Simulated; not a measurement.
Am72+, 23 electrons, occupied as [Ar] 3d5. Method: Dirac Kohn-Sham, LB94 model potential, spin-unpolarised, spherical densities, finite nucleus; open shells fill j = l - 1/2 first; Fermi nuclear charge, rms radius 5.9048 fm; computed with a radial shooting solver on a logarithmic mesh with Libxc functionals.

Normalised radial functions P(r) = r R(r) (large component), r in bohr:

r,3s1/2,3p1/2,3p3/2
0.001124,0.6872,0.1397,0.0173
0.001395,0.7773,0.1701,0.0257
0.001731,0.8712,0.2081,0.0379
0.002148,0.9656,0.2557,0.0556
0.002666,1.0545,0.3155,0.0814
0.003309,1.1298,0.3910,0.1183
0.004107,1.1799,0.4858,0.1705
0.005097,1.1894,0.6041,0.2436
0.006326,1.1395,0.7496,0.3438
0.007851,1.0087,0.9246,0.4781
0.009744,0.7762,1.1277,0.6521
0.01209,0.4273,1.3505,0.8683
0.01501,-0.0375,1.5735,1.1208
0.01863,-0.5892,1.7602,1.3895
0.02312,-1.1579,1.8541,1.6324
0.02869,-1.6239,1.7794,1.7804
0.03561,-1.8265,1.4531,1.7387
0.0442,-1.6016,0.8142,1.4052
0.05441,-0.8931,-0.0908,0.7450
0.06753,0.2872,-1.2128,-0.2654
0.08382,1.6348,-2.2698,-1.4298
0.104,2.6981,-2.9410,-2.4265
0.1291,3.0697,-2.9888,-2.9063
0.1602,2.6494,-2.4243,-2.6953
0.1989,1.7431,-1.5419,-1.9457
0.2468,0.8488,-0.7398,-1.0635
0.3063,0.2904,-0.2531,-0.4192
0.3802,0.0649,-0.0574,-0.1114
0.4718,0.0087,-0.0078,-0.0183

3s1/2: eigenvalue -11082.7 eV, 2 radial nodes at r = 0.0148, 0.0644 bohr, <r> = 0.135 bohr, 90 % of the charge inside 0.199 bohr. 3p1/2: eigenvalue -10773.6 eV, 1 radial node at r = 0.0534 bohr, <r> = 0.126 bohr, 90 % of the charge inside 0.190 bohr. 3p3/2: eigenvalue -9613.5 eV, 1 radial node at r = 0.0641 bohr, <r> = 0.143 bohr, 90 % of the charge inside 0.213 bohr.

The calculation behind this took 0.05 s of wall time on one thread (processor not recorded).
